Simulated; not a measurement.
An input meant for SiCl(NHMe)3 (C3H12ClN3Si) (charge 0, singlet).

```yaml
crystal:
  periodic: [false, false, false]
  atoms:
    - {symbol: Si, position_ang: [-0.009802, 0.016411, 0.026726]}
    - {symbol: Cl, position_ang: [-0.010554, 0.038219, 2.142589]}
    - {symbol: N, position_ang: [1.620018, -0.038333, -0.494451]}
    - {symbol: C, position_ang: [2.753221, 0.633904, 0.108618]}
    - {symbol: H, position_ang: [1.857353, -0.776263, -1.150729]}
    - {symbol: H, position_ang: [3.359484, 1.179980, -0.637258]}
    - {symbol: H, position_ang: [2.397601, 1.369771, 0.845889]}
    - {symbol: H, position_ang: [3.426472, -0.057749, 0.649482]}
    - {symbol: N, position_ang: [-0.802839, 1.434814, -0.520082]}
    - {symbol: C, position_ang: [-1.977646, 2.037805, 0.078904]}
    - {symbol: H, position_ang: [-0.241482, 2.068671, -1.081383]}
    - {symbol: H, position_ang: [-2.670473, 2.431166, -0.686689]}
    - {symbol: H, position_ang: [-2.528626, 1.280493, 0.658502]}
    - {symbol: H, position_ang: [-1.739383, 2.862790, 0.778023]}
    - {symbol: N, position_ang: [-0.848593, -1.378193, -0.511427]}
    - {symbol: C, position_ang: [-0.754032, -2.697673, 0.082786]}
    - {symbol: H, position_ang: [-1.700840, -1.210488, -1.038470]}
    - {symbol: H, position_ang: [-0.812591, -3.492181, -0.682651]}
    - {symbol: H, position_ang: [0.218388, -2.805980, 0.589573]}
    - {symbol: H, position_ang: [-1.535654, -2.897142, 0.842046]}
basis:
  gaussian: {orbitals: def2-SVP}
hamiltonian: {xc: {name: HF}}
correlation: {method: mp2, frozen_orbitals: {Si: 9}}
scf: {lower_state_search: full}
```

```sh
$ dft run in.yaml --threads 4 --pin off --events-out ev --progress --plain --max-ram 4787MiB
```

Output, abridged:

```
Functional definition: HF
Error: "frozen_orbitals" has no count for Cl
```

**Question.** What is wrong with this run?

**Answer.** Frozen orbitals are typed for one element alone, and the program wants a count for each (the count typed has to fit that element's core, too). The input was rejected before any iteration.

Time and hardware: the run behind this (20 atoms in its input) lasted 0.1 s of wall time on 4 threads of Intel Xeon at 2.7 GHz. The host was shared, and the program was a development build.
